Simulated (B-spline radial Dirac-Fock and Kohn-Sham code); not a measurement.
# Two-hole binding energies of Th²⁺

System: thorium as Th²⁺ in the configuration [Rn] 5f1 6d1, inside a Watson sphere of charge -2 and radius 3 Å (a model of the Madelung potential; inside it an electron's potential energy is raised by 9.6 eV).

Model: Dirac-Fock energy differences between relaxed states, corrected for Breit and QED terms. Program: a radial finite-basis atomic code. U is the two-hole binding energy less the two single-hole energies, the effective repulsion of the holes after relaxation. Each two-hole energy is an average over J within one jj subconfiguration.

| holes | E(a) (eV) | E(b) (eV) | E(ab) (eV) | U (eV) |
| --- | --- | --- | --- | --- |
| 2p1/2⁻¹ 2p3/2⁻¹ | 19700.5 | 16307.9 | 36333.5 | 325.1 |
| 2s⁻¹ 3p1/2⁻¹ | 20485.4 | 4845.1 | 25464.4 | 133.8 |
| 2s⁻¹ 3p3/2⁻¹ | 20485.4 | 4061.0 | 24663.7 | 117.3 |
| 2s⁻¹ 3d5/2⁻¹ | 20485.4 | 3341.8 | 23953.9 | 126.6 |
| 2p1/2⁻¹ 3d5/2⁻¹ | 19700.5 | 3341.8 | 23172.6 | 130.3 |
| 2p3/2⁻¹ 3s⁻¹ | 16307.9 | 5198.8 | ? | ? |
| 2p3/2⁻¹ 3d5/2⁻¹ | 16307.9 | 3341.8 | 19774.5 | 124.8 |
| 3p1/2⁻² | 4845.1 | 4845.1 | 9791.9 | 101.7 |
| 3d3/2⁻² | 3500.4 | 3500.4 | 7101.1 | 100.2 |
| 4d3/2⁻² | 726.4 | 726.4 | 1490.3 | 37.6 |
| 4d3/2⁻¹ 4d5/2⁻¹ | 726.4 | 688.7 | 1452.8 | 37.8 |
| 4f7/2⁻² | 343.0 | 343.0 | 723.9 | 37.8 |
| 5p1/2⁻² | 243.4 | 243.4 | 509.4 | 22.7 |
| 5p1/2⁻¹ 5p3/2⁻¹ | 243.4 | 197.3 | 460.7 | 20.1 |

Task: Give the missing two-hole energy and U.

Result: E(ab) = 21629.0 eV and U = 122.4 eV.

Values without a named source are computed, but for edge energies of neutral atoms, which are taken from tables.
